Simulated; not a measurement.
Charge is removed step by step from the 7s down level of neutral thorium, starting from [Rn] 6d2 7s(up 1, down 1). All-electron calculation, scalar-relativistic Kohn-Sham, PBE, spin-polarised, spherical densities, finite nucleus; open shells are filled with parallel spins first (spin-orbit coupling, left out, can overturn this in heavy ions); Fermi nuclear charge, rms radius 5.7848 fm. Program: a radial shooting solver on a logarithmic mesh with Libxc functionals.

| removed (e) | E - E(0) (eV) | eigenvalue (eV) | E minus straight line (eV) |
|---|---|---|---|
| 0 | 0.000 | -3.958 | 0.000 |
| 0.125 | 0.528 | -4.500 | -0.246 |
| 0.25 | 1.125 | -5.050 | -0.423 |
| 0.375 | 1.791 | -5.608 | -0.532 |
| 0.5 | 2.527 | -6.175 | -0.570 |
| 0.625 | 3.334 | -6.755 | -0.536 |
| 0.75 | 4.215 | -7.346 | -0.429 |
| 0.875 | 5.171 | -7.935 | -0.248 |
| 1 | 6.193 | -8.326 | 0.000 |

Removing the whole electron costs 6.193 eV by Delta-SCF, against 3.958 eV from minus the eigenvalue at the starting occupation. Slater's transition state (half an electron removed) gives 6.175 eV. Integrating minus the eigenvalue over the occupation (Janak's theorem) gives 6.192 eV. In this scalar-relativistic scheme the density is built from large components alone, so the theorem holds only approximately. The mean slope of the eigenvalue, de/dn, is 4.37 eV per electron.

Run times: 9 timed runs behind this took 0.3 to 0.31 s of wall time each (median 0.31 s), on one thread of Arm Neoverse V2. The hosts were shared with other jobs.
